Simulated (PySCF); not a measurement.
Structure revision by computed shifts

A compound C$_{7}$H$_{13}$FOSi gives the data below (simulated from a calculation) and was assigned the structure `C=C(C)/C=C(\C)O[SiH2]CF`.

¹³C{¹H} NMR (computed): δ 150.4 (C), 150.1 (C), 146.9 (CH), 120.9 (CH2), 92.1 (CH2), 36.7 (CH2), 27.3 (CH3).

¹H NMR (400 MHz, computed): δ 6.28 (s, 1H), 5.40 (br s, 1H), 5.18 (s, 2H), 4.84 (m, 2H), 4.57 (br s, 1H), 2.92 (m, 2H), 1.93 (s, 3H), 1.89 (br s, 1H).

Single conformer, no solvent model, non-relativistic, fast rotation and ring inversion assumed for equivalent nuclei. Shielding tensors at PBE0/pcSseg-1 (GIAO); coordinates at the GFN2-xTB level; PySCF 2.14.0 with density-fitted response routines.

δ = σ(ref) − σ, references computed at the same level: TMS for ¹H and ¹³C.

Problem. Compare with the shifts computed for the proposed structure, pairing carbons in order of shift.

Solution. Atoms are numbered as in `[CH2:1]=[C:2]([CH3:3])/[CH:4]=[C:5](\[CH3:6])[O:7][SiH2:8][CH2:9][F:10]`; H(Xn) means a hydrogen on atom n.

```tsv
atom	computed for proposal	given list	difference
C5	158.0	150.4	+7.6
C2	147.3	150.1	-2.8
C1	119.5	146.9	-27.4
C4	115.7	120.9	-5.2
C9	76.3	92.1	-15.8
C3	24.4	36.7	-12.3
C6	23.3	27.3	-4.0
```

The rms difference is 13.4 ppm and the largest -27.4 ppm at C1 (terminal =CH2 carbon). The carbon types in order of shift don't match either: C, C, CH2, CH, CH2, CH3, CH3 for the proposal against C, C, CH, CH2, CH2, CH2, CH3 in the data. The proposal doesn't fit.

Problem. Which isomer fits?

Solution. `C=C(C)/C=C(\CCF)[SiH2]O`.

Carbon types of the structure: 2 × C, 1 × CH, 3 × CH2, 1 × CH3, leaving 3 H on heteroatoms. δC 150.4, 150.1: fully substituted alkene carbon; an sp2 carbon of a C=C bond. δC 146.9: alkene CH; the olefinic region. δC 120.9: terminal =CH2 carbon; as expected for a trigonal carbon in a double bond. δC 92.1: sp3 CH2 bonded to F; pulled downfield by the heteroatom.

Other isomers checked: C=C[C@@]1([C@@H](F)OC)CC[SiH2]1 (rms 33.6 ppm); CC(C)(C)/C([SiH3])=C\C(=O)F (rms 43.8 ppm).

The shifts were computed for this structure.

The OH or NH signal is concentration- and solvent-dependent in practice; the value given is the gas-phase one. Splittings by ¹⁹F in the carbon and heteronuclear signals aren't shown, as no couplings were computed. Shifts are as computed. Against solution values, carbons near 30 ppm lie about +3 ppm off and those near 130 ppm about +5 ppm. Of 1211 compounds with measured shifts, 218 miss one by over three times the rms of a fit or turn the order of signals round; such compounds aren't used in these exercises. No couplings were computed; multiplicities are counted from neighbouring protons, with m where these are inequivalent, close in shift, in a saturated or five-membered ring or joined by F or P, and br s for small geminal =CH2 splittings.

Run times: 4 timed runs behind this (PBE0/pcSseg-1 NMR shielding; inputs of 23 atoms) took 49 to 70 s of wall time each, on one thread of Arm Neoverse V1 or Arm Neoverse V2. The hosts were shared with other jobs, which can slow a run.
